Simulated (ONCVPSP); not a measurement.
# Transferability test, ONCV potential for technetium (Tc)

technetium (Tc), optimised norm-conserving Vanderbilt (ONCV), made with ONCVPSP 4.0.1 (PBE, fully relativistic). Core [Ar] 3d10 4s2, reference 4p6 4d5 5s2. Waves: 5s: rc 2.85 bohr, ncon 3, nbas 7, qcut 2.5 1/bohr, 2 projectors, debl 2.7 Ha; 4p: rc 1.70 bohr, ncon 4, nbas 8, qcut 8.4 1/bohr, 2 projectors, debl 2.9 Ha; 4d: rc 1.70 bohr, ncon 4, nbas 9, qcut 11.1 1/bohr, local; f scattering state at 0.4 Ha: rc 2.40 bohr, ncon 3, nbas 8, qcut 4.9 1/bohr, 2 projectors, debl 1.3 Ha. Local part: the d channel. Core correction: Teter function, fcfact 4.75, rcfact 1.35.

Open shells are filled in proportion to 2j + 1.

Energies are relative to the spin-unpolarised reference configuration 4p6 4d5 5s2; without spin polarisation the order of configurations can differ from experiment. The d channel is local and has no spin–orbit splitting in the pseudo-atom.

```tsv
valence configuration	charge	ΔE all-electron (eV)	error AE − PS (meV)
4p6 4d5 5s1	+1	8.154	-6.0
4p6 4d5 5s0	+2	23.006	-30
4p6 4d4 5s0	+3	51.708	+28
4p6 4d5.5 5s1.5	0	-0.634	-6.6
```

Levels in the configuration 4p6 4d5.5 5s1.5:

| level | all-electron (eV) | pseudo (eV) |
| --- | --- | --- |
| 4p j=3/2 | -42.894 | -42.851 |
| 4p j=1/2 | -45.821 | -45.775 |
| 4d j=5/2 | -5.414 | -5.509 |
| 4d j=3/2 | -5.686 | -5.509 |
| 5s j=1/2 | -4.596 | -4.606 |

Note: ghosts flagged at negative energy: s at -16.8 eV; no localised positive-energy state flagged. A true bound ghost makes a file unfit for plane-wave use.

The ONCVPSP run behind this took 9.9 s on one thread (processor not recorded).
